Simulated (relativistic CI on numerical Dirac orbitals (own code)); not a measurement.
# Line list: Forbidden lines, Hs48+

Method of calculation: Dirac-Coulomb-Breit CI, orbitals from a KLI potential per configuration, a model potential for QED, unscaled Slater integrals (own radial code, finite nucleus).

CI space (outside the closed core [Kr]): 4d10.4f14, 4d10.4f13.5s, 4d10.4f12.5s2, 4d10.4f13.5p, 4d10.4f12.5s.5p, 4d9.4f14.5s, 4d10.4f13.5d, 4d9.4f13.5s2, 4d10.4f12.5p2, 4d10.4f12.5s.5d, 4d10.4f13.5f, 4d9.4f13.5s.5p, 4d10.4f12.5p.5d, 4d9.4f14.5p, 4d10.4f13.6s, 4d10.4f13.5g. Levels of other configurations are missing.

```tsv
λ vac (Å)	Lower	Upper	Type	A (s⁻¹)	log gf
17.645	4d10.4f13.5s 3F°_4 [2]	4d10.4f12.5s.5p 3P°_2 [129]	E2	4.46e+08	-3.98
17.812	4d10.4f13.5s 3F°_4 [2]	4d10.4f12.5s.5p 3H°_6 [125]	E2	5.75e+07	-4.45
17.828	4d10.4f13.5s 1F°_3 [3]	4d10.4f12.5s.5p 3F°_2 [127]	E2	3.70e+08	-4.06
17.836	4d10.4f13.5s 3F°_4 [2]	4d10.4f12.5s.5p 3F°_4 [123]	E2	3.28e+08	-3.85
17.871	4d10.4f13.5s 3F°_4 [2]	4d10.4f12.5s.5p 3G°_4 [122]	E2	1.36e+08	-4.23
17.902	4d10.4f13.5s 1F°_3 [3]	4d10.4f12.5s.5p 3G°_4 [122]	E2	7.28e+08	-3.50
24.407	4d10.4f13.5s 3F°_4 [2]	4d10.4f12.5s.5p 3K°_6 [63]	E2	4.07e+07	-4.33
24.559	4d10.4f13.5s 3F°_2 [4]	4d10.4f12.5s.5p 3F°_2 [86]	E2	7.02e+07	-4.50
24.988	4d10.4f13.5s 3F°_4 [2]	4d10.4f12.5s.5p 5I°_5 [50]	E2	2.26e+07	-4.63
55.405	4d10.4f12.5s.5p 5G°_6 [31]	4d10.4f12.5s.5p 5I°_8 [118]	E2	1.44e+07	-3.95
55.476	4d10.4f12.5s.5p 3K°_6 [63]	4d10.4f12.5s.5p 3K°_8 [174]	E2	8.97e+06	-4.15
55.729	4d10.4f12.5s.5p 3D°_1 [41]	4d10.4f12.5s.5p 3P°_0 [135]	M1	4.58e+07	-4.67
55.812	4d10.4f12.5s.5p 3F°_2 [43]	4d10.4f12.5s.5p 3P°_0 [135]	E2	1.74e+07	-5.09
57.276	4d10.4f12.5s.5p 3K°_7 [69]	4d10.4f12.5s.5p 3K°_8 [174]	E2	5.69e+06	-4.32
57.276	4d10.4f12.5s.5p 3K°_7 [69]	4d10.4f12.5s.5p 3K°_8 [174]	M1	4.48e+07	-3.43
57.287	4d10.4f12.5s.5p 3H°_6 [70]	4d10.4f12.5s.5p 3K°_8 [174]	E2	9.13e+06	-4.12
57.307	4d10.4f12.5s.5p 3I°_7 [33]	4d10.4f12.5s.5p 5I°_8 [118]	E2	5.86e+06	-4.31
57.307	4d10.4f12.5s.5p 3I°_7 [33]	4d10.4f12.5s.5p 5I°_8 [118]	M1	4.46e+07	-3.43
57.442	4d10.4f12.5s.5p 3H°_6 [34]	4d10.4f12.5s.5p 5I°_8 [118]	E2	4.66e+06	-4.41
391.60	4d10.4f13.5s 3F°_4 [2]	4d10.4f13.5s 3F°_3 [5]	M1	2.30e+05	-4.43
```

Terms are leading LS components. Brackets give the number of a level in order of energy, since labels repeat. The list gives strong lines, with weight on those to low levels, among the lowest 200 of 1519 levels, so that lines to higher ones, which can be the strongest, are missing. Levels whose partners in the same complex of configurations lie outside the list can be far off, and so can their lines. Rates are taken at the computed energies, electric ones in the length gauge.

At this charge energies of transitions that change n are usually good to better than 1 %, and those within a shell (Δn = 0) to a few per cent.

(1) From the table, what is the radiative lifetime of 4d10.4f12.5s.5p 5I°_8?

Answers

(1) The listed rates from this level add up to about 6.95e+07 s⁻¹, 100 % of its decay; with all channels τ = 1.44e-08 s.

LS names give the leading component of a level, which can be under half, so a name can repeat, a term be missing and a line seem to break the LS rules.

The calculation behind this took 2.6 s (wall time) on one thread (processor not recorded).
